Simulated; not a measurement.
Computed with an electronic-structure code on PBE0-D4/def2-TZVP structures; ΔE is electronic, products minus reactants. CCSD(T)/CBS adds triple-zeta CCSD(T) − MP2 to the extrapolated MP2 energy (def2 sets, frozen cores). DFT in def2-TZVPP. For Ge outer-core shells are correlated without core-valence functions, which leaves a few kJ/mol of doubt a bond. Scalar relativity is left out up to krypton.

Consider the germylene formation by 1,1-elimination: `F[C@H]1C[C@@H]1[GeH3]` → `FC1CC1` + `[GeH2]`.

`F[C@H]1C[C@@H]1[GeH3]`:

Cartesian coordinates in Å:
```
F -1.877 0.421 -1.694
C -0.967 -0.244 -0.924
C 0.455 -0.162 -1.322
C -0.045 0.573 -0.091
Ge 0.454 0.010 1.696
H -1.381 -1.173 -0.547
H 0.677 0.443 -2.193
H 1.081 -1.039 -1.204
H -0.165 1.642 -0.230
H 1.846 0.552 2.062
H 0.494 -1.529 1.715
H -0.571 0.505 2.731
```

`FC1CC1`:

```xyz
9

F     0.684    1.278   -1.249
C    -0.229    0.470   -0.635
C    -0.104    0.282    0.829
C     0.247   -0.838   -0.124
H    -1.206    0.556   -1.096
H     0.724    0.788    1.310
H    -1.007    0.210    1.422
H     1.300   -1.051   -0.256
H    -0.410   -1.695   -0.201
```

`[GeH2]`:

```xyz
3

Ge   -0.704   -0.218   -0.124
H     0.258   -0.206    1.147
H     0.446    0.424   -1.023
```

CCSD(T)/CBS gives +1.66 eV.

Problem. Another level gave +1.59 eV. Which?
A. ωB97X-V/def2-TZVPP
B. ωB97M-V/def2-TZVPP
C. PBE0/def2-TZVPP
D. r2SCAN-D4/def2-TZVPP

Solution. C. PBE0 1.59, ωB97M-V 1.52, r2SCAN-D4 1.74, ωB97X-V 1.67 eV.

Largest T1 diagnostic among the species: 0.012.

The D4 term adds +0.14 eV with B3LYP and +0.08 eV with PBE0; it sums over pairs of atoms, weighted by their polarisabilities, and B3LYP, whose exchange is more repulsive, gets the larger term. From PBE to PBE0 (25 % exact exchange), in def2-TZVPP and without D4, ΔE moves by +0.10 eV. In def2-TZVPP, CCSD(T) changes the Hartree–Fock value by +0.43 eV (the triples alone add +0.07 eV) and MP2 changes it by +0.62 eV.

B3LYP here is the variant with VWN-RPA as its local correlation; programs differ in this.

CCSD(T)/CBS has its own doubt, a few kJ/mol and more with outer-core shells, so smaller differences from it don't rank the levels.

Wall times of runs on species here (3 to 12 atoms): PBE0-D4/def2-TZVPP single point (3 runs), 0.55 to 3.8 s each on 2 to 4 threads; r2SCAN-D4/def2-TZVPP single point (3 runs), 1.2 to 6 s each on 2 to 4 threads; wB97X-V/def2-TZVPP single point (3 runs), 1.4 to 9.5 s each on 2 to 4 threads; wB97M-V/def2-TZVPP single point (3 runs), 2 to 14 s each on 2 to 4 threads; CCSD(T)/def2-TZVPP single point (3 runs), 1.2 s to 5.5 min each on 2 to 4 threads; PBE0-D4/def2-TZVP vibrational analysis (2 runs), 3 to 61 s each on 2 threads. The processor was Arm Neoverse V1 (where recorded). Some hosts were shared with other jobs. The program was a development build.
